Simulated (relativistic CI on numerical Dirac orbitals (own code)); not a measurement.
What each ingredient does to the levels of No⁴⁴⁺

Base calculation: Dirac-Coulomb-Breit CI, KLI orbitals optimised for each configuration, model QED (radiative potential, 1s self-energy scaled to tabulated hydrogen-like ionisation energies), unscaled Slater integrals.

CI space (outside the closed core [Ar] 3d10): 4s2.4p6.4d10.4f12, 4s2.4p6.4d9.4f13, 4s2.4p6.4d10.4f11.5s, 4s2.4p6.4d8.4f14, 4s2.4p6.4d10.4f10.5s2, 4s2.4p6.4d10.4f11.5p, 4s2.4p5.4d10.4f13, 4s2.4p6.4d10.4f10.5s.5p, 4s2.4p6.4d9.4f12.5s, 4s2.4p4.4d10.4f14, 4s.4p6.4d10.4f13, 4s2.4p6.4d8.4f13.5s, 4s2.4p6.4d10.4f11.5f, 4s2.4p6.4d10.4f11.6p, 4p6.4d10.4f14, 4s.4p6.4d9.4f14. Levels of other configurations are missing.

Variants: (1) only the first configuration. Shifts of the energy above 4s2.4p6.4d10.4f12 3H_6, in cm⁻¹, for the lowest level and the first level of each name with at least 55 % of one term (blank where a level changes its place among those of its configuration and J or its character, or is not in the variant):

```tsv
Level	Base	Δ(1)
4s2.4p6.4d10.4f12 3H_6	0	0
4s2.4p6.4d10.4f12 3F_4	14456	+1736
4s2.4p6.4d10.4f12 3P_0	160106	+7820
4s2.4p6.4d10.4f12 3H_5	171943	-82
4s2.4p6.4d10.4f12 3F_3	195269	+1399
4s2.4p6.4d10.4f12 3P_2	245039	+2947
4s2.4p6.4d10.4f12 1I_6	258850	+170
4s2.4p6.4d10.4f12 3P_1	279108	+4026
4s2.4p6.4d10.4f12 3H_4	359660	+561
4s2.4p6.4d10.4f12 1S_0	526820	+9555
4s2.4p6.4d10.4f11.5s 5I°_8	2609614	
4s2.4p6.4d10.4f11.5s 3I°_7	2630410	
4s2.4p6.4d10.4f11.5s 3D°_3	2736313	
4s2.4p6.4d10.4f11.5s 5I°_7	2783289
```

At this charge energies of transitions that change n are usually good to better than 1 %, and those within a shell (Δn = 0) to a few per cent.

Ionisation energy from the two ground configurations alone: base 2230.2 eV. The NIST ASD value (theoretical) is 2110 eV. The gap of more than 2 % comes from missing correlation, or from a tabulated value that is itself an estimate.

LS names give the leading component of a level, which can be under half, so a name can repeat, a term be missing and a line seem to break the LS rules.

Of two timed runs behind this, the shorter needed 0.16 s of wall time and the longer 6.1 s, on one thread (processor not recorded).
